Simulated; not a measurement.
Correlation energies from several functionals, in hartree. Species: Pb2+ [Hg]; Mo [Kr] 4d5 5s1; Ac2+ [Rn] 7s1; Hg2+ [Xe] 4f14 5d10. All-electron calculation, non-relativistic Kohn-Sham, exchange-only B88, spin-polarised, spherical densities, point nucleus. Program: a radial shooting solver on a logarithmic mesh with Libxc functionals. Every spin shell is full or empty, so the densities are truly spherical. Functionals are evaluated on that one density, not self-consistently.

functional     Pb2+       Mo     Ac2+     Hg2+
PW92        -8.4594  -3.8119  -9.2109  -8.2411
Wigner      -4.3459  -2.0708  -4.6885  -4.2431
PBE         -4.9780  -2.0778  -5.4363  -4.8550
LYP         -4.3959  -1.9973  -4.7563  -4.2857
PW91        -5.3414  -2.2518  -5.8325  -5.2077
OP (B88)    -4.3129  -1.9275  -4.6675  -4.2126
TPSS        -4.9764  -2.0741  -5.4319  -4.8526
revTPSS     -5.0170  -2.1017  -5.4758  -4.8912
SCAN        -5.0093  -2.0843  -5.4745  -4.8756
r2SCAN      -5.0253  -2.1019  -5.4952  -4.8888
Tao-Mo      -4.8694  -1.9947  -5.3193  -4.7474

Run times: 4 timed runs behind this took 0.29 to 0.44 s of wall time each, on one thread of Arm Neoverse N1. The hosts were shared, so the times are rough.
